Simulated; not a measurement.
Consider the substitution at a C–Ga bond: `[CH3][Ga]([Cl])[Cl]` + `[OH][InH][Cl]` → `C[O][InH][Cl]` + `[Cl][GaH][Cl]`.

Isolated molecules relaxed with PBE0-D4/def2-TZVP; ΔE leaves out vibrations. CCSD(T)/CBS is the MP2 limit (def2-TZVPP, def2-QZVPP) plus CCSD(T) − MP2 in def2-TZVPP, frozen cores. DFT in def2-TZVPP. Elements past krypton have def2 core potentials. For Ga, In outer-core shells are correlated without core-valence functions, which leaves a few kJ/mol of doubt a bond. Scalar relativity is left out up to krypton. Each species was taken in one conformer, which may not be the lowest.

CCSD(T)/CBS gives +26.3 kcal/mol.

Task: Another level gave +25.0 kcal/mol. Which?
A. MP2/def2-TZVPP
B. PBE0-D4/def2-TZVPP
C. BLYP/def2-TZVPP
D. HF/def2-TZVPP

Result: B. PBE0-D4 25.0, BLYP 23.5, MP2/def2-TZVPP 27.5, HF/def2-TZVPP 22.0 kcal/mol.

Largest T1 diagnostic among the species: 0.016.

In def2-TZVPP, CCSD(T) changes the Hartree–Fock value by +3.4 kcal/mol (the triples alone add +0.2 kcal/mol) and MP2 changes it by +5.5 kcal/mol. Leaving LDA and LC-ωPBE aside and taking each functional with its dispersion term where it has one, the values, not all of them listed here, spread over 3.2 kcal/mol, from B97M-V to PBE-QIDH. LDA lies −0.9 kcal/mol from PBE without D4.

CCSD(T)/CBS has its own doubt, a few kJ/mol and more with outer-core shells, so smaller differences from it don't rank the levels.

Wall times of runs on species here (4 to 8 atoms): LC-wPBE/def2-TZVPP single point (2 runs), 2.1 to 3.5 s each on 4 threads; PBE0-D4/def2-TZVP vibrational analysis (4 runs), 53 s to 2.7 min each on 2 to 4 threads. The processor was Arm Neoverse V1 (where recorded). Some hosts were shared with other jobs. The program was a development build.
